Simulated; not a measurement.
Cl2+, 15 electrons, occupied as [Ne] 3s1 3p4 (not the ground configuration).

Calculated with a radial shooting solver on a logarithmic mesh with Libxc functionals: non-relativistic Kohn-Sham, Tao-Mo meta-GGA, spin-polarised, spherical densities, point nucleus; open shells are filled with parallel spins first; meta-GGA in the generalised Kohn-Sham scheme.

Energy parts (hartree):
total: -458.20144
kinetic: 457.75213
electron-nucleus: -1075.41761
Hartree: 186.77335
exchange-correlation: -27.30930

Orbitals (lengths in bohr, moments of r in powers of bohr; <r^-3> diverges for s and p1/2; r(max) is where P^2 peaks):
| orbital | occ. | eigenvalue (hartree) | <1/r> | <r^-3> | r(max) |
|---|---|---|---|---|---|
| 1s up | 1 | -102.1022 | 16.57 | - | 0.05988 |
| 1s down | 1 | -102.0779 | 16.57 | - | 0.05989 |
| 2s up | 1 | -10.36592 | 3.298 | - | 0.3621 |
| 2s down | 1 | -10.34888 | 3.292 | - | 0.3626 |
| 2p up | 3 | -8.12012 | 3.200 | 100.8 | 0.3023 |
| 2p down | 3 | -8.09080 | 3.197 | 100.6 | 0.3028 |
| 3s up | 1 | -1.74413 | 0.9537 | - | 1.249 |
| 3s down | 0 | -1.55667 | 0.9383 | - | 1.257 |
| 3p up | 3 | -1.24256 | 0.8536 | 9.802 | 1.334 |
| 3p down | 1 | -1.08240 | 0.8260 | 9.189 | 1.362 |
| 3d up | 0 | -0.55117 | 0.6157 | 0.5638 | 1.560 |
| 3d down | 0 | -0.45063 | 0.5615 | 0.4656 | 1.690 |

The highest occupied level is 3p down at -29.453 eV. The configuration is held as typed, so some empty levels lie below it. Virial ratio -V/T = 2.00098.

Timing: the run behind this took 0.11 s (wall time) on one thread of Arm Neoverse V2. The host was shared with other jobs, which can slow a run.
